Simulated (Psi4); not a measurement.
Interaction energy of CrO3 ··· C2H4 (SMILES [O]=[Cr](=[O])=[O] and C=C). Monomers: optimised at B3LYP-D3(BJ) (def2-TZVP), held rigid. Orientation: lowest of the rigid-body minima from ten starts at GFN2-xTB (searched outside a hard wall at short contacts). The monomers approach along the line of their centres of mass (distance R); nothing else relaxes. The shortest distances reach bonding range, where SAPT0 and rigid monomers are unreliable.

- PBE/def2-TZVP, counterpoise-corrected (Psi4)
- PBE-D3(BJ)/def2-TZVP, counterpoise-corrected (Psi4)
- PBE0/def2-TZVP, counterpoise-corrected (Psi4)
- wB97X-D/def2-TZVP, counterpoise-corrected (Psi4)

Interaction energies in kcal/mol; the last columns give the difference from wB97X-D:

```json
[
 {"R / Å": "1.97", "PBE/def2-TZVP": "7.54", "PBE-D3(BJ)/def2-TZVP": "4.63", "PBE0/def2-TZVP": "1.05", "wB97X-D/def2-TZVP": "5.30", "PBE/def2-TZVP − wB97X-D/def2-TZVP": "2.24", "PBE-D3(BJ)/def2-TZVP − wB97X-D/def2-TZVP": "-0.68", "PBE0/def2-TZVP − wB97X-D/def2-TZVP": "-4.25"},
 {"R / Å": "2.17", "PBE/def2-TZVP": "-18.40", "PBE-D3(BJ)/def2-TZVP": "-21.25", "PBE0/def2-TZVP": "-22.90", "wB97X-D/def2-TZVP": "-20.33", "PBE/def2-TZVP − wB97X-D/def2-TZVP": "1.93", "PBE-D3(BJ)/def2-TZVP − wB97X-D/def2-TZVP": "-0.93", "PBE0/def2-TZVP − wB97X-D/def2-TZVP": "-2.57"},
 {"R / Å": "2.40", "PBE/def2-TZVP": "-26.46", "PBE-D3(BJ)/def2-TZVP": "-29.20", "PBE0/def2-TZVP": "-29.27", "wB97X-D/def2-TZVP": "-28.13", "PBE/def2-TZVP − wB97X-D/def2-TZVP": "1.67", "PBE-D3(BJ)/def2-TZVP − wB97X-D/def2-TZVP": "-1.08", "PBE0/def2-TZVP − wB97X-D/def2-TZVP": "-1.15"},
 {"R / Å": "2.62", "PBE/def2-TZVP": "-25.25", "PBE-D3(BJ)/def2-TZVP": "-28.06", "PBE0/def2-TZVP": "-26.92", "wB97X-D/def2-TZVP": "-26.76", "PBE/def2-TZVP − wB97X-D/def2-TZVP": "1.50", "PBE-D3(BJ)/def2-TZVP − wB97X-D/def2-TZVP": "-1.30", "PBE0/def2-TZVP − wB97X-D/def2-TZVP": "-0.17"},
 {"R / Å": "2.83", "PBE/def2-TZVP": "-21.54", "PBE-D3(BJ)/def2-TZVP": "-24.22", "PBE0/def2-TZVP": "-22.43", "wB97X-D/def2-TZVP": "-22.82", "PBE/def2-TZVP − wB97X-D/def2-TZVP": "1.28", "PBE-D3(BJ)/def2-TZVP − wB97X-D/def2-TZVP": "-1.41", "PBE0/def2-TZVP − wB97X-D/def2-TZVP": "0.38"},
 {"R / Å": "3.13", "PBE/def2-TZVP": "-15.81", "PBE-D3(BJ)/def2-TZVP": "-18.12", "PBE0/def2-TZVP": "-15.97", "wB97X-D/def2-TZVP": "-16.62", "PBE/def2-TZVP − wB97X-D/def2-TZVP": "0.81", "PBE-D3(BJ)/def2-TZVP − wB97X-D/def2-TZVP": "-1.51", "PBE0/def2-TZVP − wB97X-D/def2-TZVP": "0.65"},
 {"R / Å": "3.38", "PBE/def2-TZVP": "-11.77", "PBE-D3(BJ)/def2-TZVP": "-13.75", "PBE0/def2-TZVP": "-11.58", "wB97X-D/def2-TZVP": "-12.26", "PBE/def2-TZVP − wB97X-D/def2-TZVP": "0.48", "PBE-D3(BJ)/def2-TZVP − wB97X-D/def2-TZVP": "-1.49", "PBE0/def2-TZVP − wB97X-D/def2-TZVP": "0.67"},
 {"R / Å": "3.93", "PBE/def2-TZVP": "-5.82", "PBE-D3(BJ)/def2-TZVP": "-7.09", "PBE0/def2-TZVP": "-5.45", "wB97X-D/def2-TZVP": "-5.97", "PBE/def2-TZVP − wB97X-D/def2-TZVP": "0.14", "PBE-D3(BJ)/def2-TZVP − wB97X-D/def2-TZVP": "-1.12", "PBE0/def2-TZVP − wB97X-D/def2-TZVP": "0.52"},
 {"R / Å": "4.62", "PBE/def2-TZVP": "-2.37", "PBE-D3(BJ)/def2-TZVP": "-3.00", "PBE0/def2-TZVP": "-2.19", "wB97X-D/def2-TZVP": "-2.49", "PBE/def2-TZVP − wB97X-D/def2-TZVP": "0.12", "PBE-D3(BJ)/def2-TZVP − wB97X-D/def2-TZVP": "-0.50", "PBE0/def2-TZVP − wB97X-D/def2-TZVP": "0.30"},
 {"R / Å": "5.63", "PBE/def2-TZVP": "-0.74", "PBE-D3(BJ)/def2-TZVP": "-0.96", "PBE0/def2-TZVP": "-0.75", "wB97X-D/def2-TZVP": "-0.88", "PBE/def2-TZVP − wB97X-D/def2-TZVP": "0.14", "PBE-D3(BJ)/def2-TZVP − wB97X-D/def2-TZVP": "-0.07", "PBE0/def2-TZVP − wB97X-D/def2-TZVP": "0.14"},
 {"R / Å": "6.87", "PBE/def2-TZVP": "-0.26", "PBE-D3(BJ)/def2-TZVP": "-0.33", "PBE0/def2-TZVP": "-0.28", "wB97X-D/def2-TZVP": "-0.33", "PBE/def2-TZVP − wB97X-D/def2-TZVP": "0.07", "PBE-D3(BJ)/def2-TZVP − wB97X-D/def2-TZVP": "0.01", "PBE0/def2-TZVP − wB97X-D/def2-TZVP": "0.05"}
]
```

PBE/def2-TZVP is furthest from wB97X-D/def2-TZVP at 1.97 (2.24 kcal/mol, above); its mean absolute difference over the points is 0.94 kcal/mol.

PBE-D3(BJ)/def2-TZVP is furthest from wB97X-D/def2-TZVP at 3.13 (-1.51 kcal/mol, below); its mean absolute difference over the points is 0.92 kcal/mol.

PBE0/def2-TZVP is furthest from wB97X-D/def2-TZVP at 1.97 (-4.25 kcal/mol, below); its mean absolute difference over the points is 0.99 kcal/mol.
